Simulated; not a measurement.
Reactions of BFH$_{2}$S$_{2}$ (`FB(S)S`).

Calculated with an electronic-structure code (gas phase, PBE0-D4/def2-TZVP geometries, no zero-point term in ΔE). CBS: MP2 limit from def2 TZ/QZ plus the TZ coupled-cluster correction, frozen cores. This one scheme is used for every species, atoms too. DFT in def2-TZVPP. B3LYP here is the variant with VWN-RPA as its local correlation; programs differ in this. Open shells (•) are unrestricted, without spin–orbit coupling. Spin–orbit coupling would lower the free atoms: a little for F. Bonds to Ga are less sure, by a few kJ/mol each and by 10 to 20 or more in all where they break to atoms, as the def2 sets lack core-valence functions. Scalar relativity is left out up to krypton. One conformer a species, not always the lowest.

| reaction | B3LYP-D4 (eV) | HF/CBS(def2) (eV) | PBE-D4 (eV) | B2PLYP (eV) | CCSD(T)/CBS(def2) (eV) |
| --- | --- | --- | --- | --- | --- |
| `FB(S)S` → `S[B]S`• + F• | 6.91 | 5.34 | 7.05 | 6.97 | 7.10 |
| `FB(S)S` + `[NH2][Ga]([F])[O][SiH3]` → `[SiH3]OB(S)S` + `[NH2][Ga]([F])[F]` | -0.05 | -0.01 | -0.05 | -0.01 | -0.02 |
| `FB(S)S` + CH₃OH → `COB(F)S` + H₂S | -0.76 | -0.93 | -0.62 | -0.76 | -0.74 |
| `FB(S)S` + fluoromethane → `FBS` + `FCS` | 1.06 | 1.02 | 1.05 | 1.06 | 1.07 |
| `FB(S)S` + `C=NC(=N)OC` → `COB(S)S` + `C=NC(=N)F` | 0.43 | 0.46 | 0.43 | 0.46 | 0.45 |
| `FB(S)S` + `N[SiH]([SiH3])S` → `NB(S)S` + `F[SiH]([SiH3])S` | -0.60 | -0.63 | -0.58 | -0.62 | -0.64 |
| `FB(S)S` + HCl → `SB(S)Cl` + H–F | 0.49 | 0.66 | 0.40 | 0.50 | 0.39 |
| `FB(S)S` + `BO` → `BOB(F)S` + H₂S | -0.42 | -0.64 | -0.26 | -0.40 | -0.41 |
| `FB(S)S` + HCl → `FB(S)Cl` + H₂S | -0.21 | -0.29 | -0.18 | -0.22 | -0.20 |
| `FB(S)S` + `C=C[SiH](C)O` → `SBS` + `C=C[Si](C)(O)F` | -0.54 | -0.59 | -0.49 | -0.56 | -0.59 |

Largest T1 diagnostic: 0.017, for `S[B]S`•.

Wall times of runs on species here (2 to 13 atoms): PBE-D4/def2-TZVPP single point (26 runs), 0.2 to 7.5 s each on 2 to 4 threads, plus one NVIDIA H100 GPU for one of the runs; PBE0-D4/def2-TZVP vibrational analysis (22 runs), 1.2 s to 5.1 min each on 2 to 4 threads. They ran on various AMD EPYC, Arm Neoverse and Intel Xeon processors (where recorded). Some hosts and some GPUs were shared, and the program was a development build.
